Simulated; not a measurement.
Pulling on the B1–F3 bond in BFH2O (SMILES OBF) (multiplicity 1 held, fragments rigid). Energies count from the point at 1.327 Å.
Geometry at that point (charge 0, multiplicity 1):
```xyz
5

B     -0.35597    -0.16971    -0.21958
H     -1.28437    -0.66736    -0.78003
F     -0.14231     1.13328    -0.35446
O      0.50508    -0.86058     0.55608
H      0.30439    -1.79901     0.61939
```

R- and RO- levels are restricted; in cc, def2 and unpolarised 6-31G sets they are followed outwards from rest. Unrestricted levels (U-) break spin symmetry where that is lower. Active spaces are followed from a long bond inwards. Curves can end on different states.

Correlated levels freeze the cores.

Codes used: the program. Each number belongs to the level named beside it.

```tsv
level	energy at R = 4.247 Å (kcal/mol)
R-HF/cc-pVDZ	235.66
U-HF/cc-pVDZ	127.57
U-MP2/cc-pVDZ	168.13
R-SCS-MP2/cc-pVDZ	(withheld)
U-CCSD/cc-pVDZ	160.35
R-CCSDT/cc-pVDZ	162.99
SC-NEVPT2 on CASSCF(6,4)/cc-pVDZ	164.54
FIC-NEVPT4(SD) on CASSCF(6,4)/cc-pVDZ	162.23
FIC-MRCISD+Q on CASSCF(6,4)/cc-pVDZ	161.02
```

Question: Some entries are withheld; supply them.

Answer: 
- R-SCS-MP2/cc-pVDZ, energy at R = 4.247 Å (kcal/mol): 200.74

Doubts at one or more of the structures used: a restricted determinant that unrestricted orbitals would lower (R-HF/cc-pVDZ, R-SCS-MP2/cc-pVDZ, R-CCSDT/cc-pVDZ); a spin-contaminated determinant (U-HF/cc-pVDZ, U-MP2/cc-pVDZ, U-CCSD/cc-pVDZ); other coupled-cluster roots lie near (R-CCSDT/cc-pVDZ); T1 above 0.05 (R-CCSDT/cc-pVDZ); active orbitals that take no part (SC-NEVPT2 on CASSCF(6,4)/cc-pVDZ, FIC-NEVPT4(SD) on CASSCF(6,4)/cc-pVDZ, FIC-MRCISD+Q on CASSCF(6,4)/cc-pVDZ).
